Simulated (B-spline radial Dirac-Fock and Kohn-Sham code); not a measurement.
## Scattering functions of Ac⁵¹⁺

System: Ac⁵¹⁺, configuration [Kr] 4d2.

Calculated with a B-spline atomic structure program, using Dirac-Fock orbitals of the configuration average with a finite nucleus. f₀ is the Fourier transform of the spherical electron density, S the Waller-Hartree incoherent function, and s = sin θ/λ. The electron scattering factor follows from the Mott-Bethe formula f_e = 0.023934 Å⁻¹·(Z − f₀)/s².

| s (Å⁻¹) | f₀ | S | f_e (Å) |
| --- | --- | --- | --- |
| 0 | 38.000 | 0.000 | – |
| 0.08 | 37.923 | 0.072 | 191.011 |
| 0.09 | 37.903 | 0.091 | 150.983 |
| 0.11 | 37.855 | 0.136 | 101.166 |
| 0.14 | 37.766 | 0.219 | 62.564 |
| 0.17 | 37.655 | 0.321 | 42.522 |
| 0.2 | 37.524 | 0.443 | 30.801 |
| 0.25 | 37.261 | 0.684 | 19.813 |
| 0.3 | 36.944 | 0.973 | 13.843 |
| 0.37 | 36.414 | 1.448 | 9.193 |
| 0.45 | 35.696 | 2.080 | 6.300 |
| 0.54 | 34.761 | 2.882 | 4.452 |
| 0.66 | 33.343 | 4.057 | 3.058 |
| 0.81 | 31.376 | 5.616 | 2.102 |
| 0.98 | 29.013 | 7.404 | 1.495 |
| 1.19 | 26.104 | 9.535 | 1.063 |
| 1.45 | 22.795 | 11.973 | 0.754 |
| 1.77 | 19.416 | 14.633 | 0.532 |
| 2.15 | 16.386 | 17.296 | 0.376 |
| 2.61 | 13.681 | 19.883 | 0.265 |
| 3.18 | 11.041 | 22.464 | 0.185 |
| 3.87 | 8.490 | 25.064 | 0.129 |
| 4.71 | 6.418 | 27.630 | 0.089 |

f₀ starts at the number of electrons, 38, and has fallen to half at s ≈ 1.82 Å⁻¹. The sum of ⟨r²⟩ over the electrons is 1.632 bohr². For an ion f_e diverges as s goes to zero, because of the net charge.
